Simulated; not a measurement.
The berkelium ion Bk3+ is in [Rn] 5f8. Calculated with a radial shooting solver on a logarithmic mesh with Libxc functionals: non-relativistic Kohn-Sham, PBE, spin-polarised, spherical densities, point nucleus. Open shells are filled with parallel spins first. One electron is removed from 6p, 6s, 5f, 5d in turn, with full relaxation. Which removal costs least, and what does each cost?

Answer. 5f 44.991 eV; 6p 52.173 eV; 6s 68.306 eV; 5d 162.17 eV. The 5f electron leaves first.

Timing: 5 timed runs behind this needed 0.24 to 0.25 s of wall time each (median 0.25 s), on one thread (processor not recorded).
